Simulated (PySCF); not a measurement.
Ligand exchange on a metal centre used in film growth or etching (Zn N(CH3)2-Br). Isolated molecules, 0 K electronic values unless said otherwise. One relaxed conformer stands for each flexible species; it need not be the lowest.

The HOMO from two functionals at the same geometries (TPSS-D3(BJ)/def2-SVP), both in PySCF: PBE-D3(BJ)/def2-TZVP and B3LYP-D3(BJ)/def2-TZVP. B3LYP has the VWN-RPA correlation part, as in Gaussian. 

```json
[
 {"species": "0 of 2 N(CH3)2 replaced by Br", "B3LYP-D3(BJ)/def2-TZVP (eV)": "-5.53"},
 {"species": "1 of 2 N(CH3)2 replaced by Br ([Zn(N(CH3)2)(Br)])", "B3LYP-D3(BJ)/def2-TZVP (eV)": "-5.94"},
 {"species": "2 of 2 N(CH3)2 replaced by Br ([Zn(Br)2])", "B3LYP-D3(BJ)/def2-TZVP (eV)": "-8.30"}
]
```

**Question.** What does PBE-D3(BJ)/def2-TZVP give for each?

**Answer.** 
- 0 of 2 N(CH3)2 replaced by Br: -4.50
- 1 of 2 N(CH3)2 replaced by Br ([Zn(N(CH3)2)(Br)]): -4.91
- 2 of 2 N(CH3)2 replaced by Br ([Zn(Br)2]): -7.31
Over these rows, drawn at random from the members with no instability flagged (it was tested for open shells, ions and some series alone), PBE minus B3LYP-D3(BJ): mean +1.02 eV, from +0.99 eV to +1.03 eV.
